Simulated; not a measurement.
`O[SiH]([SiH3])O[SiH3]` → `O[SiH3]` + `[SiH]O[SiH3]` at 400 K and 1 bar (silylene formation by 1,1-elimination).

Isolated molecules relaxed with PBE0-D4/def2-TZVP; ΔE leaves out vibrations. CCSD(T)/CBS is the MP2 limit (def2-TZVPP, def2-QZVPP) plus CCSD(T) − MP2 in def2-TZVPP, frozen cores. Each species was taken in one conformer, which may not be the lowest.

```
                species  CCSD(T)/CBS energy (Eh)  H − E (kJ/mol)  S (J/(mol·K))
`O[SiH]([SiH3])O[SiH3]`              -1022.52413           249.8          467.3
              `O[SiH3]`               -366.69042           120.0          276.4
         `[SiH]O[SiH3]`               -655.75389           120.5          331.1
```

H − E and S are ideal-gas, rigid-rotor, harmonic terms from PBE0-D4/def2-TZVP, for one conformer and one mirror image of each species. 1 Eh = 2625.50 kJ/mol, R = 8.31446 J/(mol·K).

Problem. By hand: ΔE, ΔH, ΔS and ΔG.

Solution. ΔE = (-366.69042) + (-655.75389) − (-1022.52413) = 0.07982 Eh = 209.6 kJ/mol. Δ(H − E) = 120.0 + 120.5 − 249.8 = -9.3, so ΔH = 200.3 kJ/mol. ΔS = 276.4 + 331.1 − 467.3 = 140.2 J/(mol·K). ΔG = 200.3 − 400 × (140.2)/1000 = 144.2 kJ/mol.

Problem. By hand: the equilibrium constant, and the temperature at which ΔG would vanish if ΔH and ΔS stayed fixed.

Solution. log₁₀ K = −ΔG/(RT ln 10) = -18.8. ΔG = 0 at ΔH/ΔS = 1429 K.

The number of gas molecules changes by +1, which sets the sign of ΔS. A doubt of 5 kJ/mol in ΔE shifts log₁₀ K by 0.7 here. Other conformers and mirror images would add mixing entropy, several J/(mol·K) or more a flexible species. Modes under 60 cm⁻¹, often nearly free rotors, make the harmonic entropy too high. These are equilibria of isolated gas molecules and say nothing of rates. Largest T1 diagnostic: 0.014 (customary marks: 0.02 for closed shells, 0.045 for open ones).

Wall-clock times of runs on species here (6 to 13 atoms): PBE0-D4/def2-TZVPP single point (3 runs), 1 to 10 s each on 2 threads; CCSD(T)/def2-TZVPP single point (3 runs), 5.5 to 20 s each on 2 threads, plus one NVIDIA H100 GPU for one of the runs; PBE0-D4/def2-TZVP relaxation (3 runs), 6 to 80 s each on 2 threads, plus one NVIDIA H100 GPU for one of the runs; PBE0-D4/def2-TZVP vibrational analysis (3 runs), 22 s to 2.1 min each on 2 threads, plus one NVIDIA H100 GPU for one of the runs. The processor wasn't recorded. Some GPUs were shared with other jobs. The program was a development build.
